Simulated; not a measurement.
Nudged elastic band run: C₂H₇BFOSb

The input (input.yaml):

```yaml
crystal:
  periodic: [false, false, false]
  atoms:
    - { symbol: F, position_ang: [-0.550162, -1.871854, -1.365577] }
    - { symbol: C, position_ang: [0.657165, -1.623393, -0.746755] }
    - { symbol: C, position_ang: [0.418447, -1.216774, 0.688265] }
    - { symbol: B, position_ang: [-0.384398, 0.134165, 0.869622] }
    - { symbol: O, position_ang: [-0.341369, 1.054272, -0.110929] }
    - { symbol: Sb, position_ang: [-1.332733, 2.821837, 0.015647] }
    - { symbol: H, position_ang: [1.166687, -0.817958, -1.301883] }
    - { symbol: H, position_ang: [1.266306, -2.541298, -0.821015] }
    - { symbol: H, position_ang: [1.39266, -1.068145, 1.194707] }
    - { symbol: H, position_ang: [-0.071831, -2.035957, 1.241286] }
    - { symbol: H, position_ang: [-0.993048, 0.361341, 1.908013] }
    - { symbol: H, position_ang: [0.113544, 3.748966, 0.134284] }
    - { symbol: H, position_ang: [-1.320869, 3.019998, -1.690866] }
basis:
  gaussian: { orbitals: def2-SVP }
hamiltonian:
  xc: pbe0
neb:
  order_check: false
  images: 2
  f_tol: 0.05
  max_iterations: 60
  climbing: false
  final_atoms:
    - { symbol: F, position_ang: [-0.24807344, -2.03517758, -1.50089444] }
    - { symbol: C, position_ang: [0.65967633, -2.09814566, -0.46224383] }
    - { symbol: C, position_ang: [0.32511511, -1.04804386, 0.57144015] }
    - { symbol: B, position_ang: [0.25469959, 0.40300991, -0.05061914] }
    - { symbol: O, position_ang: [-0.71581034, 1.24898625, 0.33625842] }
    - { symbol: Sb, position_ang: [-0.86622865, 3.13183372, -0.41135884] }
    - { symbol: H, position_ang: [1.66723275, -1.93125226, -0.88277564] }
    - { symbol: H, position_ang: [0.6256391, -3.12074438, -0.04783342] }
    - { symbol: H, position_ang: [1.12470603, -1.04053755, 1.33694908] }
    - { symbol: H, position_ang: [-0.61299993, -1.29418157, 1.09482727] }
    - { symbol: H, position_ang: [1.10224379, 0.75491827, -0.86280188] }
    - { symbol: H, position_ang: [-2.57705196, 3.13366873, -0.24729117] }
    - { symbol: H, position_ang: [-0.71874938, 3.86086599, 1.14114244] }
  initial_path:
    images:
      - { positions_ang: [[-0.550162, -1.871854, -1.365577], [0.657165, -1.623393, -0.746755], [0.418447, -1.216774, 0.688265], [-0.384398, 0.134165, 0.869622], [-0.341369, 1.054272, -0.110929], [-1.332733, 2.821837, 0.015647], [1.166687, -0.817958, -1.301883], [1.266306, -2.541298, -0.821015], [1.39266, -1.068145, 1.194707], [-0.071831, -2.035957, 1.241286], [-0.993048, 0.361341, 1.908013], [0.113544, 3.748966, 0.134284], [-1.320869, 3.019998, -1.690866]] }
      - { positions_ang: [[-0.35246072, -2.5585652, -0.362426], [0.65039548, -1.86860892, -0.49549209], [0.45173834, -0.82640484, 0.42236287], [-0.68191746, 0.08101488, 0.25440844], [-0.71976089, 1.22576862, -0.58495622], [-1.13949624, 2.77102239, 0.43178321], [0.77339006, -1.53374359, -1.41621564], [1.55256225, -2.43973466, -0.38301021], [1.34429695, -0.29988897, 0.38277647], [0.37238826, -1.16450384, 1.36002003], [-1.61762672, -0.22339696, 0.75492318], [0.5174715, 3.09675654, 0.60661209], [-1.13058182, 3.70548456, -0.95598712]] }
      - { positions_ang: [[-0.25176453, -2.6130064, -0.40753181], [0.65123259, -2.02685981, -0.40065504], [0.42062771, -0.77016146, 0.38342125], [-0.46888493, 0.17062985, -0.05233861], [-0.84457467, 1.29067337, -0.43589374], [-0.98399479, 2.87435463, 0.28944793], [0.94023865, -1.90484168, -1.27651319], [1.33900662, -2.63288345, -0.12528302], [1.25497896, -0.29068649, 0.43019049], [0.19199861, -0.91724536, 1.31120045], [-0.91919612, -0.09220454, -0.16868178], [-0.37939382, 2.89165745, 0.47942036], [-0.92987528, 3.98577389, -0.01198431]] }
      - { positions_ang: [[-0.24807344, -2.03517758, -1.50089444], [0.65967633, -2.09814566, -0.46224383], [0.32511511, -1.04804386, 0.57144015], [0.25469959, 0.40300991, -0.05061914], [-0.71581034, 1.24898625, 0.33625842], [-0.86622865, 3.13183372, -0.41135884], [1.66723275, -1.93125226, -0.88277564], [0.6256391, -3.12074438, -0.04783342], [1.12470603, -1.04053755, 1.33694908], [-0.61299993, -1.29418157, 1.09482727], [1.10224379, 0.75491827, -0.86280188], [-2.57705196, 3.13366873, -0.24729117], [-0.71874938, 3.86086599, 1.14114244]] }
```

Run as:

```bash
$ dft run input.yaml --threads 2 --pin off --max-ram 3072MiB --backend cpu --events-out ev --progress --plain --runs-dir out
```

Output, in part (warnings, iteration lines, the closing report on the highest movable image, with atoms numbered from 0):

```
NEB end point (image 0): max|allowed force component| = 9.010e-3 eV/Å (the criterion of neb.relax_end_points is 1.000e-2)
NEB end point (image 3): max|allowed force component| = 1.257e-2 eV/Å (the criterion of neb.relax_end_points is 1.000e-2)
NEB iter   1: max|band force component| = 3.131e2 eV/Å  barrier→ = 105.6213 eV  barrier← = 105.6356 eV  Δτ_max = 0.1938 Å  (109 SCF iters)
NEB iter   2: max|band force component| = 1.436e2 eV/Å  barrier→ = 54.2369 eV  barrier← = 54.2513 eV  Δτ_max = 0.1976 Å  (71 SCF iters)
NEB iter   3: max|band force component| = 8.137e1 eV/Å  barrier→ = 29.0966 eV  barrier← = 29.1110 eV  Δτ_max = 0.1988 Å  (64 SCF iters)
NEB iter   4: max|band force component| = 4.100e1 eV/Å  barrier→ = 13.9535 eV  barrier← = 13.9679 eV  Δτ_max = 0.2000 Å  (63 SCF iters)
NEB iter   5: max|band force component| = 1.933e1 eV/Å  barrier→ = 6.0083 eV  barrier← = 6.0226 eV  Δτ_max = 0.2000 Å  (65 SCF iters)
NEB iter   6: max|band force component| = 8.789e0 eV/Å  barrier→ = 2.6303 eV  barrier← = 2.6447 eV  Δτ_max = 0.1987 Å  (64 SCF iters)
NEB iter   7: max|band force component| = 3.609e0 eV/Å  barrier→ = 1.1926 eV  barrier← = 1.2070 eV  Δτ_max = 0.1989 Å  (62 SCF iters)
NEB iter   8: max|band force component| = 1.950e0 eV/Å  barrier→ = 0.6711 eV  barrier← = 0.6855 eV  Δτ_max = 0.1976 Å  (59 SCF iters)
NEB iter   9: max|band force component| = 1.359e0 eV/Å  barrier→ = 0.5192 eV  barrier← = 0.5336 eV  Δτ_max = 0.1444 Å  (59 SCF iters)
NEB iter  10: max|band force component| = 6.489e-1 eV/Å  barrier→ = 0.4290 eV  barrier← = 0.4434 eV  Δτ_max = 0.1194 Å  (60 SCF iters)
NEB iter  11: max|band force component| = 5.893e-1 eV/Å  barrier→ = 0.4215 eV  barrier← = 0.4358 eV  Δτ_max = 0.2000 Å  (61 SCF iters)
NEB iter  12: max|band force component| = 9.782e-1 eV/Å  barrier→ = 0.4798 eV  barrier← = 0.4942 eV  Δτ_max = 0.1012 Å  (60 SCF iters)
NEB iter  13: max|band force component| = 2.591e-1 eV/Å  barrier→ = 0.3759 eV  barrier← = 0.3903 eV  Δτ_max = 0.0349 Å  (60 SCF iters)
NEB iter  14: max|band force component| = 1.547e-1 eV/Å  barrier→ = 0.3688 eV  barrier← = 0.3831 eV  Δτ_max = 0.0963 Å  (62 SCF iters)
NEB iter  15: max|band force component| = 1.450e-1 eV/Å  barrier→ = 0.3622 eV  barrier← = 0.3766 eV  Δτ_max = 0.0852 Å  (61 SCF iters)
NEB iter  16: max|band force component| = 1.909e-1 eV/Å  barrier→ = 0.3461 eV  barrier← = 0.3604 eV  Δτ_max = 0.0429 Å  (61 SCF iters)
NEB iter  17: max|band force component| = 1.535e-1 eV/Å  barrier→ = 0.3320 eV  barrier← = 0.3464 eV  Δτ_max = 0.0426 Å  (54 SCF iters)
NEB iter  18: max|band force component| = 1.755e-1 eV/Å  barrier→ = 0.3174 eV  barrier← = 0.3318 eV  Δτ_max = 0.0419 Å  (62 SCF iters)
NEB iter  19: max|band force component| = 1.661e-1 eV/Å  barrier→ = 0.3009 eV  barrier← = 0.3153 eV  Δτ_max = 0.0426 Å  (61 SCF iters)
NEB iter  20: max|band force component| = 2.068e-1 eV/Å  barrier→ = 0.2865 eV  barrier← = 0.3008 eV  Δτ_max = 0.0214 Å  (61 SCF iters)
NEB iter  21: max|band force component| = 1.656e-1 eV/Å  barrier→ = 0.2793 eV  barrier← = 0.2937 eV  Δτ_max = 0.0213 Å  (63 SCF iters)
NEB iter  22: max|band force component| = 1.721e-1 eV/Å  barrier→ = 0.2698 eV  barrier← = 0.2841 eV  Δτ_max = 0.0213 Å  (63 SCF iters)
NEB iter  23: max|band force component| = 1.670e-1 eV/Å  barrier→ = 0.2600 eV  barrier← = 0.2744 eV  Δτ_max = 0.0426 Å  (56 SCF iters)
NEB iter  24: max|band force component| = 1.323e-1 eV/Å  barrier→ = 0.2420 eV  barrier← = 0.2564 eV  Δτ_max = 0.0852 Å  (62 SCF iters)
NEB iter  25: max|band force component| = 1.140e-1 eV/Å  barrier→ = 0.2096 eV  barrier← = 0.2240 eV  Δτ_max = 0.0851 Å  (60 SCF iters)
NEB iter  26: max|band force component| = 1.287e-1 eV/Å  barrier→ = 0.1826 eV  barrier← = 0.1969 eV  Δτ_max = 0.0854 Å  (60 SCF iters)
NEB iter  27: max|band force component| = 1.240e-1 eV/Å  barrier→ = 0.1605 eV  barrier← = 0.1749 eV  Δτ_max = 0.0851 Å  (61 SCF iters)
NEB iter  28: max|band force component| = 1.171e-1 eV/Å  barrier→ = 0.1411 eV  barrier← = 0.1554 eV  Δτ_max = 0.0852 Å  (61 SCF iters)
NEB iter  29: max|band force component| = 9.562e-2 eV/Å  barrier→ = 0.1230 eV  barrier← = 0.1374 eV  Δτ_max = 0.0851 Å  (61 SCF iters)
NEB iter  30: max|band force component| = 1.529e-1 eV/Å  barrier→ = 0.1067 eV  barrier← = 0.1211 eV  Δτ_max = 0.0428 Å  (60 SCF iters)
NEB iter  31: max|band force component| = 8.434e-2 eV/Å  barrier→ = 0.0989 eV  barrier← = 0.1133 eV  Δτ_max = 0.0426 Å  (63 SCF iters)
NEB iter  32: max|band force component| = 4.803e-2 eV/Å  barrier→ = 0.0907 eV  barrier← = 0.1050 eV  Δτ_max = 0.0000 Å  (118 SCF iters)
Total energy: -14152.59156363 eV, -520.0981469923 hartree
Atom 0 at    -0.542804    -2.706239     0.028521 Å, force     0.002881     0.000437     0.015662 eV/Å
Atom 1 at     0.643885    -2.020943    -0.108373 Å, force    -0.025297     0.045449     0.016561 eV/Å
Atom 2 at     0.430020    -0.560497     0.227380 Å, force     0.015116    -0.042008    -0.037841 eV/Å
Atom 3 at    -0.588694     0.150547    -0.759927 Å, force     0.010707    -0.015626    -0.025326 eV/Å
Atom 4 at    -1.187263     1.333444    -0.554836 Å, force    -0.012392     0.013124    -0.005114 eV/Å
Atom 5 at    -1.195304     2.607225     1.016402 Å, force    -0.012633    -0.008716     0.008888 eV/Å
Atom 6 at     0.983004    -2.128383    -1.153869 Å, force     0.007561    -0.010943     0.011619 eV/Å
Atom 7 at     1.390831    -2.502117     0.546453 Å, force    -0.002883     0.005387     0.028384 eV/Å
Atom 8 at     1.398871    -0.030876     0.137959 Å, force    -0.003395     0.020843    -0.007642 eV/Å
Atom 9 at     0.130727    -0.460197     1.287040 Å, force    -0.010726     0.021711    -0.000702 eV/Å
Atom 10 at    -0.830743    -0.368363    -1.836435 Å, force     0.010351     0.003083    -0.022816 eV/Å
Atom 11 at     0.512340     2.697532     1.232773 Å, force     0.040894    -0.041624    -0.021226 eV/Å
Atom 12 at    -1.124473     3.954068    -0.048291 Å, force    -0.020184     0.008885     0.039555 eV/Å
Dipole moment:     0.313397     0.531353     0.446460 e Å
```

It converged. The dihedral H10–C3–B4–O5 jumps by 117° between images 0 and 1, so the path isn't resolved there. No image climbed, so the highest image needn't sit at the top of the path. So few images can step over the top or miss a turn of the path.

Final band (atoms are numbered from 1 in the order of the input):

| image | path coordinate (Å) | energy (eV) | dihedral H10–C3–B4–O5 (°) |
| --- | --- | --- | --- |
| 0 | 0.00 | 0.000 | -151 |
| 1 | 3.87 | 0.047 | 91 |
| 2 | 7.75 | 0.091 | 40 |
| 3 | 11.62 | -0.014 | 14 |

Time of the run: 9 min on 2 threads of Arm Neoverse N1, with other jobs on the host, peak memory 0.39 GiB.
